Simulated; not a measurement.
Results of a calculation; reference values are marked as such.
V19+, configuration [He] 2s1 3s1 (not the ground configuration). Code: a radial shooting solver on a logarithmic mesh with Libxc functionals. Model: scalar-relativistic Kohn-Sham, OLYP, spin-polarised, spherical densities, finite nucleus; open shells are filled with parallel spins first; Fermi nuclear charge, rms radius 3.6002 fm.

Radial electron density D(r) = 4 pi r^2 rho(r):

| r (bohr) | D(r) (e/bohr) | spin D(r) |
|---|---|---|
| 0.002442 | 0.5889 | 0.0405 |
| 0.002709 | 0.7141 | 0.0490 |
| 0.00303 | 0.8775 | 0.0602 |
| 0.003362 | 1.061 | 0.0728 |
| 0.003761 | 1.299 | 0.0891 |
| 0.004173 | 1.565 | 0.107 |
| 0.004668 | 1.907 | 0.131 |
| 0.005179 | 2.287 | 0.157 |
| 0.005793 | 2.772 | 0.190 |
| 0.006479 | 3.349 | 0.229 |
| 0.00719 | 3.979 | 0.271 |
| 0.008042 | 4.771 | 0.325 |
| 0.008923 | 5.624 | 0.382 |
| 0.009981 | 6.680 | 0.452 |
| 0.01107 | 7.797 | 0.526 |
| 0.01239 | 9.152 | 0.614 |
| 0.01374 | 10.55 | 0.704 |
| 0.01537 | 12.21 | 0.808 |
| 0.0172 | 13.99 | 0.917 |
| 0.01908 | 15.75 | 1.02 |
| 0.02134 | 17.69 | 1.13 |
| 0.02368 | 19.49 | 1.22 |
| 0.02649 | 21.35 | 1.30 |
| 0.02939 | 22.91 | 1.36 |
| 0.03287 | 24.31 | 1.38 |
| 0.03648 | 25.25 | 1.36 |
| 0.0408 | 25.75 | 1.28 |
| 0.04563 | 25.65 | 1.15 |
| 0.05063 | 24.94 | 0.970 |
| 0.05664 | 23.51 | 0.735 |
| 0.06284 | 21.60 | 0.496 |
| 0.07029 | 19.04 | 0.249 |
| 0.07799 | 16.36 | 0.0730 |
| 0.08724 | 13.38 | -0.00424 |
| 0.0968 | 10.76 | 0.0793 |
| 0.1083 | 8.333 | 0.382 |
| 0.1211 | 6.500 | 0.926 |
| 0.1344 | 5.407 | 1.63 |
| 0.1503 | 4.847 | 2.54 |
| 0.1668 | 4.760 | 3.40 |
| 0.1865 | 4.897 | 4.19 |
| 0.207 | 5.007 | 4.66 |
| 0.2315 | 4.897 | 4.75 |
| 0.2569 | 4.496 | 4.44 |
| 0.2873 | 3.787 | 3.77 |
| 0.3214 | 2.971 | 2.97 |
| 0.3566 | 2.327 | 2.33 |
| 0.3989 | 1.928 | 1.93 |
| 0.4426 | 1.876 | 1.88 |
| 0.495 | 2.052 | 2.05 |
| 0.5493 | 2.238 | 2.24 |
| 0.6144 | 2.260 | 2.26 |
| 0.6817 | 2.025 | 2.02 |
| 0.7625 | 1.551 | 1.55 |
| 0.8529 | 1.009 | 1.01 |
| 0.9464 | 0.5821 | 0.582 |
| 1.059 | 0.2708 | 0.271 |
| 1.175 | 0.1115 | 0.112 |
| 1.314 | 0.03474 | 0.0347 |
| 1.458 | 0.009480 | 0.00948 |
| 1.63 | 0.001814 | 0.00181 |
| 1.809 | 0.0003012 | 0.000301 |

D(r) has 3 maxima, at r = 0.0425, 0.210, 0.586 bohr, and minima at 0.163, 0.429 bohr, inside which lie 2.11, 3.05 electrons.

Timing: the calculation behind this took 0.04 s on one thread (processor not recorded).
